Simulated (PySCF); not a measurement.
2-chlorosilylethanol (C2H7ClOSi), SMILES C([SiH2]Cl)CO.

The structure is a stationary point at B3LYP-D3(BJ)/def2-SVP. One conformer was computed; it need not be the lowest.

Two levels are set side by side: PBE/def2-TZVP (PySCF) and M06-2X/def2-TZVP (PySCF). Same geometry, gas phase. Differences are taken from unrounded values.

```tsv
quantity	M06-2X	PBE	PBE minus M06-2X
orbital gap (eV)	10.48	6.00	-4.48
highest occupied level (eV)	-9.54	-6.65	2.89
lowest empty level (eV)	0.94	-0.65	-1.59
dipole moment (D)	2.47	2.45	-0.02
mean polarisability (bohr³)	65.1	68.5	3.4
```

Without exact exchange PBE keeps part of each electron's self-repulsion, which lifts occupied levels and narrows the gap. Loosely held outer electrons make PBE densities more polarisable. Differences between two approximate levels are no errors against the true value.

Rough cost on one machine, each run with all the roots and properties that it gave: M06-2X against PBE about 3 times.
